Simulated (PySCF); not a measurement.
Isomers of C6HMoNO5 (singlet state). Computed with PBE0-D3(BJ)/def2-SVP geometry optimisation, gas phase, def2 core potentials past Kr in PySCF. Energies are electronic, without zero-point or thermal terms, for one conformer each. No frequencies were run at this level. Point groups hold within 0.08 Å.

Question: Order them by energy at this level, lowest first, and give relative energies in kcal/mol.
A. Mo(NCH)(CO)5 (`C#[N]->[Mo](<-[C-]#[O+])(<-[C-]#[O+])(<-[C-]#[O+])(<-[C-]#[O+])<-[C-]#[O+]`)
B. Mo(CNH)(CO)5, `[NH+]#[C-]->[Mo](<-[C-]#[O+])(<-[C-]#[O+])(<-[C-]#[O+])(<-[C-]#[O+])<-[C-]#[O+]`

Answer: B (0.0), A (2.8).

```tsv
SMILES	E (Eh)	E rel (kcal/mol)	dipole (D)	point group	A, B, C (MHz)
[NH+]#[C-]->[Mo](<-[C-]#[O+])(<-[C-]#[O+])(<-[C-]#[O+])(<-[C-]#[O+])<-[C-]#[O+]	-727.20471	0.0	4.67	C4v	592.6, 588.7, 588.7
C#[N]->[Mo](<-[C-]#[O+])(<-[C-]#[O+])(<-[C-]#[O+])(<-[C-]#[O+])<-[C-]#[O+]	-727.20026	2.8	5.84	C4v	596.5, 596.2, 592.7
```

How do the relative energies change in single points at PBE0/pcSseg-1 (def2-TZVP on Mo) (no added dispersion term) on the same geometries?

```json
{"SMILES": "[NH+]#[C-]->[Mo](<-[C-]#[O+])(<-[C-]#[O+])(<-[C-]#[O+])(<-[C-]#[O+])<-[C-]#[O+]", "PBE0-D3(BJ)/def2-SVP (kcal/mol)": "0.0", "PBE0/pcSseg-1 (def2-TZVP on Mo) (kcal/mol)": "0.0", "shift": "0.0"}
{"SMILES": "C#[N]->[Mo](<-[C-]#[O+])(<-[C-]#[O+])(<-[C-]#[O+])(<-[C-]#[O+])<-[C-]#[O+]", "PBE0-D3(BJ)/def2-SVP (kcal/mol)": "2.8", "PBE0/pcSseg-1 (def2-TZVP on Mo) (kcal/mol)": "1.6", "shift": "-1.2"}
```

Each column counts from its own lowest isomer. The order is unchanged; the largest shift is 1.2 kcal/mol.

Wall times with 14 atoms in the input: PBE0/pcSseg-1 Mo:def2-TZVP NMR shielding (2 runs), 3 to 3.1 min each; PBE0-D3(BJ)/def2-SVP geometry optimisation (2 runs), 11 to 14 min each. They ran on one thread of AMD EPYC. Each time covers all that its run computed. The hosts were shared with other jobs, which can slow a run.
